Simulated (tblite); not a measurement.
C5H5F3O2S.
Structure used (GFN2-xTB), in Å, numbered top down from 1:
```xyz
16
C5H5F3O2S angstrom
C     -0.7220    1.9193    0.4587
C     -0.5993    0.6813    0.0019
C     -1.6742   -0.2900   -0.0323
F     -2.9229    0.2178   -0.1226
C     -1.5623   -1.6200   -0.0191
F     -0.4276   -2.2696    0.1780
F     -2.5749   -2.4619   -0.0944
S      0.9560    0.2529   -0.8585
C      2.0536   -0.4235    0.4151
O      0.6550   -0.7481   -1.8376
O      1.5241    1.4934   -1.3007
H      0.1055    2.5995    0.3558
H     -1.6260    2.2829    0.9213
H      2.1641    0.3298    1.1836
H      3.0058   -0.6139   -0.0655
H      1.6373   -1.3410    0.8047
```

All values are computed: GFN2-xTB (tblite) harmonic vibrations without scaling, gas phase. This tight-binding method is rough: wavenumbers can miss measured ones by several per cent, in bad cases by 10 to 20. One conformer, not necessarily the lowest.

Harmonic wavenumbers (cm⁻¹): 40.0, 76.3, 91.7, 104.2, 136.1, 170.1, 178.4, 255.8, 258.6, 285.1, 323.5, 356.4, 388.0, 443.5, 463.8, 493.3, 521.2, 553.6, 617.7, 689.8, 717.6, 795.8, 853.4, 869.4, 924.8, 1033.2, 1091.9, 1126.4, 1222.4, 1238.0, 1268.8, 1274.7, 1364.2, 1410.9, 1426.8, 1659.8, 1735.5, 3068.5, 3084.3, 3090.0, 3112.6, 3140.7.

A = 1525, B = 773.3, C = 603.1 MHz; mass 185.996 u (most abundant isotopes); point group C1, symmetry number 1.

Question: Zero-point energy?

Answer: Half the sum of the wavenumbers: 20978 cm⁻¹ = 59.98 kcal/mol.

Question: Give the ideal-gas entropy at 298.15 K and 1 bar in the rigid-rotor, harmonic-oscillator model (classical rotation).

Answer: Translation 41.59, rotation 30.49, vibration 37.66: S = 109.7 cal/(mol K).

Question: And Cp and H(298.15 K) − H(0)?

Answer: Cp = 44.51 cal/(mol K), of which vibrations give 36.56 (their classical limit is 42 R = 83.5); H(298.15 K) − H(0) = 8.26 kcal/mol without the zero-point energy, 5.89 from vibrations.

Question: How do the functions run with temperature in this model?

Answer: 
| T (K) | S (cal/(mol K)) | Cp (cal/(mol K)) | H − H(0) (kcal/mol) | G − H(0) (kcal/mol) | ln q(vib) |
| --- | --- | --- | --- | --- | --- |
| 150 | 84.8 | 29.0 | 2.75 | -9.97 | 3.93 |
| 250 | 102.3 | 40.0 | 6.22 | -19.36 | 7.39 |
| 400 | 124.0 | 52.6 | 13.22 | -36.38 | 12.32 |
| 600 | 147.7 | 63.9 | 24.96 | -63.63 | 18.30 |
| 900 | 175.6 | 73.5 | 45.72 | -112.30 | 26.10 |

q(vib) and H(0) count from the zero-point level.

Question: Blend soft modes into free rotors: weight 1/[1 + (100 cm⁻¹/ν̃)⁴] for the oscillator and the rest for a rotor with moment μB/(μ + B), μ = h/(8π²ν), B = 10⁻⁴⁴ kg m². What vibrational entropy results?

Answer: 34.85 cal/(mol K) in place of 37.66, which changes −T·S at 298.15 K by +0.84 kcal/mol.

Question: What must be added to the electronic energy to get the Gibbs energy at 298.15 K and 1 bar?

Answer: ZPE + [H(298.15 K) − H(0)] − T·S = 59.98 + 8.26 − 32.72 = 35.52 kcal/mol.

Hindered rotation and anharmonicity are outside this model. Other conformers, if any are populated, would add a mixing term that is left out. The structure is chiral; the term R ln 2 for an equal mix with its mirror image is left out.
